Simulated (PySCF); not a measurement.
One of the candidates below gave these computed data.

All candidates are C3H7PSi.

* 13C NMR: chemical shifts (computed TMS as zero) by class: 122.2 (2 C), -6.3 (1 C) ppm [GIAO PBE0/pcSseg-1]
* 1H NMR: chemical shifts (computed TMS as zero) by class: 7.93 (2 H), 3.70 (2 H), 0.21 (3 H) ppm [GIAO PBE0/pcSseg-1]
* NMR, other nuclei: isotropic shieldings of nuclei other than C and H, by class: 393 (1 Si), 600 (1 P) ppm [GIAO PBE0/pcSseg-1]
* UV, strongest line: among the 8 lowest singlet transitions: S6 at 6.19 eV (200 nm, f = 0.176) [TDDFT B3LYP/def2-SVPD]
* Rotational structure: rotational constants A, B, C: 8.117, 1.747, 1.614 GHz [GFN2-xTB]
* UV, first state: lowest singlet excitation: 4.26 eV (291 nm, f = 0.003) [TDDFT B3LYP/def2-SVPD]

Gas-phase values; electronic properties from PySCF, density fitting. Levels stand in brackets. The structure is a single GFN2-xTB conformer in the gas phase; no vibrational or solvent corrections. NMR classes are plain means over equivalent atoms (diastereotopic ones count apart unless rotation or inversion swaps them), as if these changed places fast.

Problem. Which candidate is it?
A. `CC#C[SiH2]P`
B. `C[SiH2]P1C=C1`
C. `CC1=C([SiH3])P1`

Solution. B. It is `C[SiH2]P1C=C1`. Numbering: `[CH3:1][SiH2:2][P:3]1[CH:4]=[CH:5]1`. 3 carbons fall into 2 classes; from least to most shielded: alkene CH carbon [C4/C5] (122.2 ppm, 2 C), Si-methyl carbon [C1] (-6.3 ppm). Hydrogen classes from least to most shielded: 2 H on 2 alkene CH carbons, C4/C5 (7.93 ppm), 2 H on an SiH2 silicon, Si2 (3.70 ppm), 3 H on an Si-methyl carbon, C1 (0.21 ppm). The other shieldings belong to: 393 ppm, SiH2 silicon [Si2]; 600 ppm, three-coordinate phosphorus [P3]. S1 is mainly HOMO→LUMO (weight 0.77); the largest Löwdin shares of the orbital it empties are 0.46 on the three-coordinate phosphorus, 0.16 on the SiH2 silicon and 0.14 on each of 2 atoms of one kind (alkene CH carbon), of the orbital it fills 0.36 on each of 2 atoms of one kind (alkene CH carbon) and 0.09 on the three-coordinate phosphorus. The optimised geometry has point group Cs and is an asymmetric top.

The others, at the same levels:
- `CC1=C([SiH3])P1` fails: it has 3 carbon classes against 2; its computed 13C shifts are 152.8 (1 C), 110.9 (1 C), 19.3 (1 C) ppm, 1H shifts are 4.55 (3 H), 2.79 (3 H), 1.36 (1 H) ppm and lowest singlet excitation is 4.83 eV (256 nm, f = 0.034) (against 4.26 eV).
- `CC#C[SiH2]P` fails: it has 3 carbon classes against 2; its computed 13C shifts are 116.6 (1 C), 83.1 (1 C), 6.2 (1 C) ppm, 1H shifts are 4.54 (2 H), 2.10 (3 H), 1.31 (2 H) ppm and rotational constant A is 7.126 GHz (against 8.117 GHz).

Each candidate is one conformer, not necessarily the lowest. Dipoles, sizes and rotational constants follow the conformer. The torsions of the flexible species, by atom-mapped SMILES:
- `[CH3:1][SiH2:2][P:3]1[CH:4]=[CH:5]1`: C1–Si2–P3–C4 159°
- `[CH3:1][C:2]#[C:3][SiH2:4][PH2:5]`: H–P5–Si4–C3 46°, H–P5–Si4–C3 -46°

Wall-clock times with 12 atoms in the input: TDDFT PBE0/def2-SVPD, 12 s; PBE0/pcSseg-1 NMR shielding (3 runs), 8.9 to 44 s each; TDDFT B3LYP/def2-SVPD (2 runs), 19 to 39 s each. They ran on one thread of various Arm Neoverse and Intel Xeon processors (where recorded). The times give a sense of scale, and aren't a controlled comparison. Some hosts were shared, so the times are rough.
